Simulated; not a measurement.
Results of a calculation; reference values are marked as such.
Ag2+, configuration [Ar] 3d10 4s2 4p5 4d9 5p1 (not the ground configuration). Code: a radial shooting solver on a logarithmic mesh with Libxc functionals. Model: scalar-relativistic Kohn-Sham, LDA (Slater exchange, Perdew-Wang correlation), spin-polarised, spherical densities, finite nucleus; open shells are filled with parallel spins first (spin-orbit coupling, left out, can overturn this in heavy ions); Fermi nuclear charge, rms radius 4.5454 fm.

Unscreened Slater integrals over Kohn-Sham orbitals (eV). They are taken over the spin-up orbitals.

| integral | value |
|---|---|
| F0(5p,5p) | 8.5606 |
| F2(5p,5p) | 4.6515 |
| F0(5p,4d) | 10.611 |
| F2(5p,4d) | 3.1006 |
| G1(5p,4d) | 1.2074 |
| G3(5p,4d) | 1.0416 |
| F0(5p,4p) | 10.878 |
| F2(5p,4p) | 2.4324 |
| G0(5p,4p) | 0.48601 |
| G2(5p,4p) | 0.61876 |
| F0(5p,4s) | 10.959 |
| G1(5p,4s) | 0.66581 |
| F0(4d,4d) | 19.772 |
| F2(4d,4d) | 9.8829 |
| F4(4d,4d) | 6.4802 |
| F0(4d,4p) | 21.926 |
| F2(4d,4p) | 10.878 |
| G1(4d,4p) | 13.731 |
| G3(4d,4p) | 8.4114 |
| F0(4d,4s) | 22.605 |
| G2(4d,4s) | 10.171 |
| F0(4p,4p) | 24.929 |
| F2(4p,4p) | 13.061 |
| F0(4p,4s) | 25.936 |
| G1(4p,4s) | 17.598 |
| F0(4s,4s) | 27.093 |

Derived for the open shells (J is the average intra-shell exchange parameter used in DFT+U). 4p: J = F2/5 = 2.612 eV. 4d: Racah B = F2/49 - 5 F4/441 = 0.1282 eV, C = 35 F4/441 = 0.5143 eV, C/B = 4.01, F4/F2 = 0.656, J = (F2 + F4)/14 = 1.169 eV. 5p: J = F2/5 = 0.9303 eV.

Time and hardware: the calculation behind this took 0.19 s of wall time on one thread (processor not recorded).
